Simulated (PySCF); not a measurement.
C3H7BN2, SMILES N1CC=CB1N.

The structure is a stationary point at ωB97X-D3(BJ)/def2-SVP. The structure was generated by enumeration, and PubChem lists no compound with its InChIKey, so it may never have been made. The values are those of a single conformer.

Two levels are set side by side: PBE/def2-TZVP (PySCF) and HF/def2-TZVP (PySCF). Same geometry, gas phase. Differences are taken from unrounded values.

```csv
quantity,HF,PBE,PBE minus HF
orbital gap (eV),12.88,4.35,-8.53
highest occupied level (eV),-9.48,-5.13,4.35
lowest empty level (eV),3.40,-0.79,-4.19
dipole moment (D),0.95,1.23,0.28
mean polarisability (bohr³),58.4,64.6,6.1
```

Without exact exchange PBE keeps part of each electron's self-repulsion, which lifts occupied levels and narrows the gap. PBE's more diffuse valence density responds more strongly to a field. Differences between two approximate levels are no errors against the true value.

Rough cost on one machine, each run with all the roots and properties that it gave: HF against PBE about 1/3.
